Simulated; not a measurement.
Rf8.75+, configuration [Rn] 5f9.25 (fractional occupations, a model configuration).

All-electron calculation, scalar-relativistic Kohn-Sham, PBE, spin-unpolarised, spherical densities, point nucleus. Program: a radial shooting solver on a logarithmic mesh with Libxc functionals.

Energy parts (eV):
| part | energy |
|---|---|
| total | -1047740.94 |
| kinetic | 1322271.71 |
| electron-nucleus | -2721423.95 |
| Hartree | 367393.41 |
| exchange-correlation | -15982.11 |

Orbitals (lengths in bohr, moments of r in powers of bohr; r(max) is where P^2 peaks):
| orbital | occ. | eigenvalue (eV) | r(max) | <1/r> | <r^4> |
|---|---|---|---|---|---|
| 1s | 2 | -158466.1 | 0.006308 | 158.3 | 9.732e-08 |
| 2s | 2 | -31261.19 | 0.03932 | 37.29 | 0.00001247 |
| 2p | 6 | -24559.37 | 0.03521 | 28.35 | 0.00001338 |
| 3s | 2 | -8302.739 | 0.1126 | 13.49 | 0.0004404 |
| 3p | 6 | -6494.989 | 0.1191 | 11.04 | 0.0005949 |
| 3d | 10 | -5241.223 | 0.09805 | 10.07 | 0.0004698 |
| 4s | 2 | -2372.827 | 0.2497 | 5.906 | 0.008401 |
| 4p | 6 | -1786.675 | 0.2739 | 4.965 | 0.01273 |
| 4d | 10 | -1308.697 | 0.2763 | 4.468 | 0.01553 |
| 4f | 14 | -838.4108 | 0.2348 | 4.126 | 0.01503 |
| 5s | 2 | -675.2718 | 0.5035 | 2.764 | 0.1292 |
| 5p | 6 | -483.9642 | 0.5681 | 2.319 | 0.2227 |
| 5d | 10 | -314.7839 | 0.6276 | 1.977 | 0.3917 |
| 5f | 9.25 | -156.4745 | 0.7169 | 1.548 | 1.067 |
| 6s | 2 | -208.8102 | 1.010 | 1.267 | 2.193 |
| 6p | 6 | -155.2067 | 1.192 | 1.034 | 4.418 |

The highest occupied level is 6p at -155.21 eV. Summed over all electrons, <r^2> = 32.25 bohr^2, which gives a Langevin (diamagnetic) susceptibility term of -25.5 x 10^-6 cm^3/mol. The density falls to 0.001 e/bohr^3 at r = 2.62 bohr.

Cost: the calculation behind this took 0.18 s (wall time) on one thread of Arm Neoverse V2. The host was shared, so the time is rough.
